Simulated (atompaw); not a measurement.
**Plane-wave convergence, PAW (atompaw) potential for silver (Ag)**

silver, PAW, made with atompaw 4.2.0.5 (LDA (PW92), scalar-relativistic). Core [Ar] 3d10 4s2, reference 4p6 4d10 5s1 5p0. Waves: 5s (bound): rc 2.90 bohr; 5s channel at 0.75 Ry: rc 2.90 bohr; 4p (bound): rc 1.20 bohr; 5p (bound, empty): rc 2.90 bohr; 4d (bound): rc 2.05 bohr; 4d channel at -0.1 Ry: rc 2.05 bohr. Local part: ultrasoft scheme with l = 3 at 0 Ry, radius 2.45 bohr. Core correction: smooth core density matched at 2.05 bohr. Augmentation charge: sinc compensation charge, radius 2.75 bohr; PAW radius 2.90 bohr; waves and projectors: custom rrkj vanderbiltortho.

The pseudo-atom Hamiltonian at the reference potential is diagonalised in spherical Bessel functions j_l(qr) that vanish at 20 bohr, with q² up to the cutoff. All-electron valence levels (Ry): 5s -0.3464, 4p -4.3120, 5p -0.0619, 4d -0.5632.

Q: How do the lowest levels (Ry) of each channel move with the cutoff, and are there ghosts?

A:

| cutoff (Ry) | s #1 | s #2 | p #1 | p #2 | p #3 | d #1 | d #2 | f #1 | Σ f·Δε (mRy) |
| --- | --- | --- | --- | --- | --- | --- | --- | --- | --- |
| 8 | -0.3464 | 0.0127 | -0.0619 | 0.0549 | 0.1763 | -0.0449 | 0.0709 | 0.1125 | 30683.7 |
| 15 | -0.3464 | 0.0127 | -2.5964 | -0.0619 | 0.0549 | -0.4590 | 0.0655 | 0.1125 | 11335.5 |
| 21 | -0.3464 | 0.0127 | -3.6198 | -0.0619 | 0.0549 | -0.5583 | 0.0651 | 0.1125 | 4202.3 |
| 35 | -0.3464 | 0.0127 | -4.2586 | -0.0619 | 0.0549 | -0.5628 | 0.0650 | 0.1125 | 324.5 |
| 50 | -0.3464 | 0.0127 | -4.3091 | -0.0619 | 0.0549 | -0.5631 | 0.0650 | 0.1125 | 18.6 |
| 70 | -0.3464 | 0.0127 | -4.3115 | -0.0619 | 0.0549 | -0.5631 | 0.0650 | 0.1125 | 3.8 |
| 90 | -0.3464 | 0.0127 | -4.3118 | -0.0619 | 0.0549 | -0.5631 | 0.0650 | 0.1125 | 1.8 |
| 120 | -0.3464 | 0.0127 | -4.3120 | -0.0619 | 0.0549 | -0.5632 | 0.0650 | 0.1125 | 0.4 |
| 400 | -0.3464 | 0.0127 | -4.3121 | -0.0619 | 0.0549 | -0.5632 | 0.0650 | 0.1125 | 0.0 |

Result: no extra level below or beside the all-electron valence levels (s, p, d, f tested); 10 mRy is reached at 55 Ry and 1 mRy at 100 Ry.

The atompaw run behind this took 3.1 s on one thread (processor not recorded).
